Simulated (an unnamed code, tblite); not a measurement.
Species of one formula, C₂H₆Be₂Cl₂ (singlet), each relaxed with PBE-D4/def2-SVP in the unnamed code.

The xTB rows come from tblite. Correlated methods freeze 12 core orbitals.

Other spin states weren't relaxed.

A: (MeBe-mu-Cl)2 (C2H6Be2Cl2)

B: (ClBe-mu-Me)2 (C2H6Be2Cl2)

Task: Estimate which lies lowest at each level, and how far above it the others are (eV).

Result: 
```
              level     A     B
           GFN1-xTB  0.00  1.27
           GFN2-xTB  0.00  1.59
        HF/def2-SVP  0.00  0.44
       HF/def2-TZVP  0.00  0.25
    PBE-D4/def2-SVP  0.07  0.00
   PBE-D4/def2-TZVP  0.06  0.00
r2SCAN-D4/def2-TZVP  0.07  0.00
   B97M-V/def2-TZVP  0.03  0.00
   PBE0-D4/def2-SVP  0.02  0.00
  PBE0-D4/def2-TZVP  0.06  0.00
   B2PLYP/def2-TZVP  0.00  0.08
       MP2/def2-SVP  0.00  0.21
      MP2/def2-TZVP  0.00  0.04
      CCSD/def2-SVP  0.00  0.29
   CCSD(T)/def2-SVP  0.00  0.26
```
Point groups (tolerance 0.1 Å): A not assigned, B C2v.

Hardware: 24 runs behind this (inputs of 12 atoms), on 1 to 4 threads of Arm Neoverse V1. The unnamed code was a development build.
